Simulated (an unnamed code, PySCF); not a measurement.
Ways to break one bond of COBOC [dimethoxyborane]:

A. COBOC [dimethoxyborane] → [CH2]OBOC + H atom
B. COBOC [dimethoxyborane] -> COB[O] + [CH3] (CH3)
C. COBOC → [BH]OC + C[O]
D. COBOC -> CO[B]OC + H atom

Quantity: bond dissociation energy (enthalpy at 298 K, with B3LYP-D3(BJ) rigid-rotor harmonic-oscillator terms), kcal/mol. Structures are relaxed separately at B3LYP-D3(BJ)/def2-TZVP in the unnamed code, one conformer each, not searched for the lowest. Frequencies are from the unnamed code or PySCF. Cores are frozen in the correlated levels unless marked. UHF or UKS for open shells. No spin-orbit coupling. No relativistic terms. Basis-set limits of correlation are two-point, X^-3; Hartree-Fock from the larger set. The bracket is a focal-point correction in the basis named.

```tsv
	SVWN5/def2-TZVPD (unnamed code)	r2SCAN0/def2-TZVPD (unnamed code)	RPA@PBE/cc-pVTZ (unnamed code)	RI-MP2/CBS(cc-pVTZ,cc-pVQZ)+[CCSD(T)-MP2]/cc-pVTZ (unnamed code)
A	102.8	91.9	96.3	98.6
B	105.3	79.1	84.3	90.4
C	148.5	127.3	130.5	138.8
D	111.8	102.3	105.2	108.2
```
